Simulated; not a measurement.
Spin states of H2N (charge +1) ([NH2+]). Each multiplicity (1, 3) was relaxed separately, from its own PBE0/def2-TZVP geometry; that of the singlet:

```xyz
3

N     -0.0041     0.2231     0.0062
H     -0.9804    -0.1295     0.0030
H      0.9844    -0.0936    -0.0091
```

Charge 1. Energies are electronic, without zero-point terms. Only these multiplicities were tried. The multiplicity alone is fixed; the spatial state is the one that the search reached.

Results with frozen-core CCSD(T)/def2-TZVP (unrestricted):

| state | ΔE (kcal/mol) | <S²> of the reference | point group | bonding | Hessian |
|---|---|---|---|---|---|
| broken-symmetry M_S = 0 state | 8.7 | 1.00 | C2v | same bonds | minimum |
| triplet | 0.0 | 2.02 | C2v | same bonds | minimum |

- broken-symmetry M_S = 0 state: Bonds (Å): N1–H2 1.035, N1–H3 1.035; angles (°): H2–N1–H3 151.7.
- triplet: Bond lengths (Å): N1–H2 1.036, N1–H3 1.036; angles (°): H2–N1–H3 152.5.

broken-symmetry M_S = 0 state: With <S²> = 1.00 for the reference, this M_S = 0 solution mixes singlet and triplet and is not a pure singlet.
